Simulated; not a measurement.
Reactions of `C=[C]([AlH2])C(C)=N`.

Calculated with an electronic-structure code (gas phase, PBE0-D4/def2-TZVP geometries, no zero-point term in ΔE). CCSD(T)/CBS adds triple-zeta CCSD(T) − MP2 to the extrapolated MP2 energy (def2 sets, frozen cores). This one scheme is used for every species. Double bonds are as drawn, so ΔE can hold a change between cis and trans. DFT in def2-TZVPP. Elements past krypton have def2 core potentials. For Se, Te outer-core shells are correlated without core-valence functions, which leaves a few kJ/mol of doubt a bond. Scalar relativity is left out up to krypton. One conformer a species, not always the lowest.

| reaction | CCSD/CBS(def2) (kJ/mol) | HF/CBS(def2) (kJ/mol) | B2PLYP (kJ/mol) | PBE0-D4 (kJ/mol) | CCSD(T)/CBS(def2) (kJ/mol) |
| --- | --- | --- | --- | --- | --- |
| `C=[C]([AlH2])C(C)=N` + `OBS` → `CC(=N)SBO` + `C=[CH][AlH2]` | 16 | 18 | 11 | 13 | 14 |
| `C=[C]([AlH2])C(C)=N` + `NC(O)=S` → `NC(=S)[O][AlH2]` + `C=CC(C)=N` | -106 | -117 | -108 | -95 | -104 |
| `C=[C]([AlH2])C(C)=N` + `N=CO` → `N=C[O][AlH2]` + `C=CC(C)=N` | -119 | -131 | -122 | -106 | -116 |
| `C=[C]([AlH2])C(C)=N` + `N=C[SeH]` → `[AlH2]/[N]=C\[SeH]` + `C=CC(C)=N` | -93 | -100 | -103 | -93 | -92 |
| `C=[C]([AlH2])C(C)=N` + `BO` → `O[BH][AlH2]` + `C=CC(C)=N` | 46 | 46 | 47 | 42 | 48 |
| `C=[C]([AlH2])C(C)=N` + `CB[TeH]` → `CB[Te][AlH2]` + `C=CC(C)=N` | -105 | -109 | -103 | -106 | -104 |
| `C=[C]([AlH2])C(C)=N` + NH₃ → `C=[C](N)[AlH2]` + `CC=N` | 37 | 24 | 28 | 28 | 39 |
| `C=[C]([AlH2])C(C)=N` + H₂ → `C=CC(C)=N` + `[AlH3]` | -15 | -39 | -16 | -11 | -9 |
| `C=[C]([AlH2])C(C)=N` + H₂O → `C=[C](O)[AlH2]` + `CC=N` | 57 | 39 | 45 | 49 | 60 |
| `C=[C]([AlH2])C(C)=N` + `CC(=N)O` → `C/C(O)=[N]\[AlH2]` + `C=CC(C)=N` | -86 | -94 | -94 | -84 | -85 |

Largest T1 diagnostic: 0.017, for `NC(=S)[O][AlH2]`.

Wall times of runs on species here (2 to 14 atoms): PBE0-D4/def2-TZVPP single point (24 runs), 0.05 to 7 s each; PBE0-D4/def2-TZVP relaxation (24 runs), 0.15 s to 1.9 min each; CCSD(T)/def2-TZVPP single point (24 runs), 0.1 s to 21 min each; PBE0-D4/def2-TZVP vibrational analysis (19 runs), 0.15 s to 3 min each. They ran on 2 to 4 threads of various AMD EPYC, Arm Neoverse and Intel Xeon processors (where recorded). Some hosts were shared with other jobs. The program was a development build.
